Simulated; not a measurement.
Reactions of `BC=C(F)Cl`.

Computed with an electronic-structure code on PBE0-D4/def2-TZVP structures; ΔE is electronic, products minus reactants. CCSD(T)/CBS adds triple-zeta CCSD(T) − MP2 to the extrapolated MP2 energy (def2 sets, frozen cores). This one scheme is used for every species. Double bonds are as drawn, so ΔE can hold a change between cis and trans. Functionals use def2-TZVPP. One conformer a species, not always the lowest.

```csv
reaction,PBE-D4 (kcal/mol),CCSD(T)/CBS(def2) (kcal/mol)
`B/C=C(\F)Cl` + `C=C(O)[SiH3]` → `BOC(=C)[SiH3]` + `C=C(F)Cl`,-22.0,-25.2
`B/C=C(\F)Cl` + H–F → `F/C=C(\F)Cl` + BH₃,36.7,37.3
`B/C=C(\F)Cl` + `N[SiH]([SiH3])S` → `BN[SiH]([SiH3])S` + `C=C(F)Cl`,-23.9,-25.7
`B/C=C(\F)Cl` + `C=C=CC` → `BC(C)=C=C` + `C=C(F)Cl`,1.4,0.3
`B/C=C(\F)Cl` + `CN[SiH3]` → `BN(C)[SiH3]` + `C=C(F)Cl`,-24.6,-26.8
`B/C=C(\F)Cl` + `N[SiH2][SiH3]` → `BN[SiH2][SiH3]` + `C=C(F)Cl`,-23.0,-24.8
```

Largest T1 diagnostic: 0.014, for `BOC(=C)[SiH3]`.

Wall times of runs on species here: PBE0-D4/def2-TZVP vibrational analysis (11 runs), 1.2 s to 3.8 min each. They ran on 2 to 4 threads of various Arm Neoverse and Intel Xeon processors (where recorded). Some shared hosts; development build.
